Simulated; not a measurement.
Results of a calculation; reference values are marked as such.
Md+, configuration [Rn] 5f13.5 7s0.5 (fractional occupations, a model configuration). Level of theory: scalar-relativistic Kohn-Sham, PBE, spin-unpolarised, spherical densities, finite nucleus; Fermi nuclear charge, rms radius 5.89 fm (estimated from 0.836 A^(1/3) + 0.57 fm) (a radial shooting solver on a logarithmic mesh with Libxc functionals).

Normalised radial functions P(r) = r R(r), r in bohr:

```
   r/bohr * 5s, o 5f (the largest magnitude, 1.64, reaches the edge; | marks zero, & curves that meet)
0.0004963                             o *
0.0006835                             o  *
0.0009413                             o  *
 0.001296                             o   *
 0.001785                             o    *
 0.002458                             o    *
 0.003358                             o     *
 0.004625                             o     *
 0.006369                             o    *
 0.008771                             o  *
  0.01208                             o*
  0.01663                          *  o
  0.02291                      *      o
  0.03155                     *       o
  0.04344                        *    |o
  0.05983                             |o *
  0.08174                             |  o      *
   0.1126                             |    o   *
    0.155                        *    |       o
   0.2135             *               |        o
    0.294                       *     |    o
   0.4048                          o  |                 *
   0.5575                o            |                          *
   0.7678            o                |               *
    1.057              o              |    *
    1.456                   o         |*
    2.005                       o     *
    2.739                          o  *
    3.772                            o*
    5.195                             &
    7.154                             &
    9.853                             &
```

5s: eigenvalue -457.16 eV, 4 radial nodes at r = 0.0129, 0.0544, 0.142, 0.319 bohr, <r> = 0.556 bohr, 90 % of the charge inside 0.783 bohr. 5f: eigenvalue -9.535 eV, 1 radial node at r = 0.363 bohr, <r> = 1.11 bohr, 90 % of the charge inside 1.81 bohr.

Timing: the run behind this took 0.18 s of wall time on one thread (processor not recorded).
